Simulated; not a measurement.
Reactions of Cl₂FH₃OSi₂, SMILES `O[SiH](F)[SiH](Cl)Cl`.

Computed with an electronic-structure code on PBE0-D4/def2-TZVP structures; ΔE is electronic, products minus reactants. CCSD(T)/CBS is the MP2 limit (def2-TZVPP, def2-QZVPP) plus CCSD(T) − MP2 in def2-TZVPP, frozen cores. This one scheme is used for every species. DFT in def2-TZVPP. Elements past krypton have def2 core potentials. For I outer-core shells are correlated without core-valence functions, which leaves a few kJ/mol of doubt a bond. One conformer a species, not always the lowest.

| reaction | ωB97X-V (kJ/mol) | CCSD/CBS(def2) (kJ/mol) |
| --- | --- | --- |
| `O[SiH](F)[SiH](Cl)Cl` + `[CH3][AlH][Cl]` → `[CH3][Al]([Cl])[SiH](O)F` + `Cl[SiH2]Cl` | 4 | 2 |
| `O[SiH](F)[SiH](Cl)Cl` → `O[SiH]` + `F[SiH](Cl)Cl` | 193 | 180 |
| `O[SiH](F)[SiH](Cl)Cl` + H₂ → `O[SiH2][SiH](Cl)Cl` + H–F | 130 | 126 |
| `O[SiH](F)[SiH](Cl)Cl` + HI → `O[SiH](F)I` + `Cl[SiH2]Cl` | -98 | -105 |
| `O[SiH](F)[SiH](Cl)Cl` + H₂O → `O[SiH](O)[SiH](Cl)Cl` + H–F | 40 | 40 |
| `O[SiH](F)[SiH](Cl)Cl` → `O[Si]F` + `Cl[SiH2]Cl` | 131 | 121 |
| `O[SiH](F)[SiH](Cl)Cl` + CH₄ → `C[SiH](Cl)Cl` + `O[SiH2]F` | -18 | -24 |
| `O[SiH](F)[SiH](Cl)Cl` + H₂ → `O[SiH](F)[SiH2]Cl` + HCl | 76 | 74 |
| `O[SiH](F)[SiH](Cl)Cl` + H₂O → `O[SiH](O)F` + `Cl[SiH2]Cl` | -133 | -138 |
| `O[SiH](F)[SiH](Cl)Cl` + H₂O → `O[Si@H](Cl)[Si@@H](O)F` + HCl | -1 | 1 |

Problem. Give the CCSD(T)/CBS values in the same order. (Best estimate.)

Solution. Computed: 2, 182, 127, -104, 39, 123, -21, 78, -133, 2 kJ/mol.

Largest T1 diagnostic: 0.016, for `O[SiH]`.

Wall times of runs on species here (2 to 11 atoms): PBE0-D4/def2-TZVPP single point (21 runs), 0.05 to 5.5 s each on 2 to 4 threads, plus one NVIDIA H100 GPU for one of the runs; PBE0-D4/def2-TZVP vibrational analysis (18 runs), 0.15 s to 3.6 min each on 2 to 4 threads. They ran on various AMD EPYC, Arm Neoverse and Intel Xeon processors (where recorded). Some hosts and some GPUs were shared with other jobs. The program was a development build.
